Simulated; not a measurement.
`Cl[BH][ZnH]` + `CC[SiH2]C` → `C[CH2][ZnH]` + `C[SiH2]BCl` at 700 K and 1 bar (redistribution).

Computed with an electronic-structure code on PBE0-D4/def2-TZVP structures; ΔE is electronic, products minus reactants. CBS: MP2 limit from def2 TZ/QZ plus the TZ coupled-cluster correction, frozen cores. Scalar relativity is left out up to krypton. Each species was taken in one conformer, which may not be the lowest.

| species | CCSD(T)/CBS energy (Eh) | H − E (kJ/mol) | S (J/(mol·K)) |
| --- | --- | --- | --- |
| `Cl[BH][ZnH]` | -2264.14522 | 96.9 | 365.2 |
| `CC[SiH2]C` | -409.27248 | 397.8 | 467.7 |
| `C[CH2][ZnH]` | -1858.07157 | 243.2 | 385.1 |
| `C[SiH2]BCl` | -815.33859 | 250.5 | 457.1 |

H − E and S are ideal-gas, rigid-rotor, harmonic terms from PBE0-D4/def2-TZVP, for one conformer and one mirror image of each species. 1 Eh = 2625.50 kJ/mol, R = 8.31446 J/(mol·K).

Question: By hand: ΔE, ΔH, ΔS and ΔG.

Answer: ΔE = (-1858.07157) + (-815.33859) − (-2264.14522) − (-409.27248) = 0.00754 Eh = 19.8 kJ/mol. Δ(H − E) = 243.2 + 250.5 − 96.9 − 397.8 = -1.0, so ΔH = 18.8 kJ/mol. ΔS = 385.1 + 457.1 − 365.2 − 467.7 = 9.3 J/(mol·K). ΔG = 18.8 − 700 × (9.3)/1000 = 12.3 kJ/mol.

Question: By hand: the equilibrium constant, and the temperature at which ΔG would vanish if ΔH and ΔS stayed fixed.

Answer: log₁₀ K = −ΔG/(RT ln 10) = -0.9. ΔG = 0 at ΔH/ΔS = 2022 K, though so small a ΔS makes that figure unsure.

TΔS isn't small against ΔH here. A doubt of 5 kJ/mol in ΔE shifts log₁₀ K by 0.4 here. Other conformers and mirror images would add mixing entropy, several J/(mol·K) or more a flexible species. Modes under 60 cm⁻¹, often nearly free rotors, make the harmonic entropy too high. These are equilibria of isolated gas molecules and say nothing of rates. Largest T1 diagnostic: 0.015 (customary marks: 0.02 for closed shells, 0.045 for open ones).

Wall times of runs on species here (5 to 14 atoms): PBE0-D4/def2-TZVP relaxation (4 runs), 11 to 35 s each; PBE0-D4/def2-TZVP vibrational analysis (4 runs), 56 s to 1.9 min each. They ran on 2 to 4 threads of various Arm Neoverse and Intel Xeon processors. The hosts were shared, so the times are rough. The program was a development build.
